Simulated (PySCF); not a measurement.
H2FInO2 (SMILES [OH][In]([OH])[F]), singlet, geometry from GFN2-xTB (such geometries of metal compounds can be far from the true shape) (core potentials on In); M062X/def2-SVP, IEF-PCM(2-propanol) in PySCF.

PySCF was given this input:
```python
from pyscf import gto, scf, dft, solvent

mol = gto.M(
    atom='''
In   -0.06839422   -0.01052581    0.01159696
F     1.84276015    0.28359912   -0.31245935
O    -0.41684064   -1.28960363    1.41121634
H     0.41904423   -1.60903200    1.75963265
O    -1.20719403    1.03966616   -1.13584419
H    -0.66029137    1.57190428   -1.71872666
''',
    basis='def2-svp',
    ecp={'In': 'def2-svp'},
    verbose=4,
)

mf = dft.RKS(mol)
mf.xc = 'm062x'
mf = mf.PCM()
mf.with_solvent.method = 'IEF-PCM'
mf.with_solvent.eps = 19.264
mf.with_solvent.vdw_scale = 1.1
mf.kernel()
```

Output, abridged:

```
PySCF version 2.14.0

[INPUT] verbose = 4
[INPUT] num. atoms = 6
[INPUT] num. electrons = 48
[INPUT] charge = 0
[INPUT] spin (= nelec alpha-beta = 2S) = 0
[INPUT] symmetry False subgroup None
[INPUT] Mole.unit = angstrom
[INPUT] Symbol           X                Y                Z      unit          X                Y                Z       unit  Magmom
[INPUT]  1 In    -0.068394220000  -0.010525810000   0.011596960000 AA   -0.129246344303  -0.019890898139   0.021915078278 Bohr   0.0
[INPUT]  2 F      1.842760150000   0.283599120000  -0.312459350000 AA    3.482311996762   0.535924665968  -0.590462596560 Bohr   0.0
[INPUT]  3 O     -0.416840640000  -1.289603630000   1.411216340000 AA   -0.787714647188  -2.436997669945   2.666812385111 Bohr   0.0
[INPUT]  4 H      0.419044230000  -1.609032000000   1.759632650000 AA    0.791878828779  -3.040629805661   3.325223788343 Bohr   0.0
[INPUT]  5 O     -1.207194030000   1.039666160000  -1.135844190000 AA   -2.281266095910   1.964684303378  -2.146434439278 Bohr   0.0
[INPUT]  6 H     -0.660291370000   1.571904280000  -1.718726660000 AA   -1.247769851714   2.970468583232  -3.247922670388 Bohr   0.0

nuclear repulsion = 199.403421382748
number of shells = 34
number of NR pGTOs = 147
number of NR cGTOs = 78
basis = def2-svp
ecp = {'In': 'def2-svp'}

******** <class 'pyscf.solvent._attach_solvent.PCMRKS'> ********
method = PCMRKS
initial guess = minao
damping factor = 0
level_shift factor = 0
DIIS = <class 'pyscf.scf.diis.CDIIS'>
diis_start_cycle = 1
diis_space = 8
diis_damp = 0
SCF conv_tol = 1e-09
SCF conv_tol_grad = None
SCF max_cycles = 50
direct_scf = True
direct_scf_tol = 1e-13
XC library pyscf.dft.libxc version 7.1.2
    S. Lehtola, C. Steigemann, M. J. T. Oliveira, and M. A. L. Marques,  SoftwareX 7, 1–5 (2018)
XC functionals = m062x
    Y. Zhao and D. G. Truhlar,  Theor. Chem. Acc. 120, 215 (2008)
    Y. Zhao and D. G. Truhlar,  Theor. Chem. Acc. 120, 215 (2008)
radial grids:
    Treutler-Ahlrichs [JCP 102, 346 (1995); DOI:10.1063/1.469408] (M4) radial grids

becke partition: Becke, JCP 88, 2547 (1988); DOI:10.1063/1.454033
pruning grids: <function nwchem_prune>
grids dens level: 3
symmetrized grids: False
atomic radii adjust function: <function treutler_atomic_radii_adjust>
small_rho_cutoff = 0
******** <class 'pyscf.solvent.pcm.PCM'> (In testing) ********

WARN: PCM is an experimental feature. It is still in testing.
Features and APIs may be changed in the future.

lebedev_order = 29 (302 grids per sphere)
eps = 19.264
frozen = False
Set gradient conv threshold to 3.16228e-05
Initial guess from minao.
tot grids = 83920
PCM E_diel = -0.219610796424838
Solvent Energy = -0.219610796424838
init E= -420.242147832565
  HOMO = -0.539877103858815  LUMO = -0.350308407129695  gap/eV = 5.15843
PCM E_diel = -0.0368611207570038
Solvent Energy = -0.0368611207570038
cycle= 1 E= -440.912019903637  delta_E= -20.7  |g|= 1.54  |ddm|=   12
  HOMO = -0.265674405281709  LUMO = 0.0472493239203817  gap/eV = 8.51509
PCM E_diel = -0.0299390915573509
Solvent Energy = -0.0299390915573509
cycle= 2 E= -441.198108030579  delta_E= -0.286  |g|= 0.918  |ddm|= 2.65
  HOMO = -0.402870101855153  LUMO = -0.0181741156632924  gap/eV = 10.46811
PCM E_diel = -0.0397518291408094
Solvent Energy = -0.0397518291408094
cycle= 3 E= -441.323111839148  delta_E= -0.125  |g|= 0.234  |ddm|= 0.76
  HOMO = -0.373564804275503  LUMO = -0.0139513276091918  gap/eV = 9.78558
PCM E_diel = -0.0357936661801669
Solvent Energy = -0.0357936661801669
cycle= 4 E= -441.33286817761  delta_E= -0.00976  |g|= 0.0279  |ddm|= 0.168
  HOMO = -0.376032743437867  LUMO = -0.0142256046922284  gap/eV = 9.84527
PCM E_diel = -0.036244163399527
Solvent Energy = -0.036244163399527
cycle= 5 E= -441.333113436447  delta_E= -0.000245  |g|= 0.0126  |ddm|= 0.0501
  HOMO = -0.374656014846154  LUMO = -0.0142997515589158  gap/eV = 9.80579
PCM E_diel = -0.0362429993861498
Solvent Energy = -0.0362429993861498
cycle= 6 E= -441.333147132796  delta_E= -3.37e-05  |g|= 0.00412  |ddm|= 0.0111
  HOMO = -0.374862280620191  LUMO = -0.0146660617765271  gap/eV = 9.80144
PCM E_diel = -0.0362361275852798
Solvent Energy = -0.0362361275852798
cycle= 7 E= -441.333154857823  delta_E= -7.73e-06  |g|= 0.000622  |ddm|= 0.00814
  HOMO = -0.374776680934384  LUMO = -0.0146774699741918  gap/eV = 9.79880
PCM E_diel = -0.0362426699613593
Solvent Energy = -0.0362426699613593
cycle= 8 E= -441.333155097942  delta_E= -2.4e-07  |g|= 0.000108  |ddm|= 0.00144
  HOMO = -0.374761879162758  LUMO = -0.0146784110380551  gap/eV = 9.79837
PCM E_diel = -0.0362424773927811
Solvent Energy = -0.0362424773927811
cycle= 9 E= -441.333155107875  delta_E= -9.93e-09  |g|= 2.01e-05  |ddm|= 0.000306
  HOMO = -0.374759968330924  LUMO = -0.0146789657462847  gap/eV = 9.79830
PCM E_diel = -0.0362424666307798
Solvent Energy = -0.0362424666307798
cycle= 10 E= -441.333155108233  delta_E= -3.58e-10  |g|= 4.15e-06  |ddm|= 5.94e-05
  HOMO = -0.374759795326116  LUMO = -0.0146787494809359  gap/eV = 9.79830
PCM E_diel = -0.0362424810554084
Solvent Energy = -0.0362424810554084
Extra cycle  E= -441.333155108235  delta_E= -2.5e-12  |g|= 4.3e-06  |ddm|= 6.91e-06
converged SCF energy = -441.333155108235
```
